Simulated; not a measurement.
Results of a calculation; reference values are marked as such.
Pu3+, configuration [Rn] 5f5. Level of theory: scalar-relativistic Kohn-Sham, PBEsol, spin-polarised, spherical densities, point nucleus; open shells are filled with parallel spins first (spin-orbit coupling, left out, can overturn this in heavy ions) (a radial shooting solver on a logarithmic mesh with Libxc functionals).

Unscreened Slater integrals over Kohn-Sham orbitals (eV). They are taken over the spin-up orbitals.

integral    value
F0(5f,5f)  19.339
F2(5f,5f)  9.5914
F4(5f,5f)  6.2370
F6(5f,5f)  4.5673
F0(5f,6p)  15.985
F2(5f,6p)  7.3058
G2(5f,6p)  5.0383
G4(5f,6p)  3.7004
F0(5f,6s)  18.189
G3(5f,6s)  5.9596
F0(5f,5d)  22.813
F2(5f,5d)  10.686
F4(5f,5d)  6.8379
G1(5f,5d)  12.568
G3(5f,5d)  7.7511
G5(5f,5d)  5.5254
F0(6p,6p)  14.386
F2(6p,6p)  7.8999
F0(6p,6s)  15.659
G1(6p,6s)  9.7662
F0(6p,5d)  17.511
F2(6p,5d)  5.8757
G1(6p,5d)  1.7305
G3(6p,5d)  1.6566
F0(6s,6s)  17.538
F0(6s,5d)  20.615
G2(6s,5d)  3.6004
F0(5d,5d)  29.013
F2(5d,5d)  15.374
F4(5d,5d)  10.478

Derived for the open shells (J is the average intra-shell exchange parameter used in DFT+U). 5f: F4/F2 = 0.650, F6/F2 = 0.476, J = (286 F2 + 195 F4 + 250 F6)/6435 = 0.7927 eV.

Timing: the calculation behind this took 0.35 s of wall time on one thread (processor not recorded).
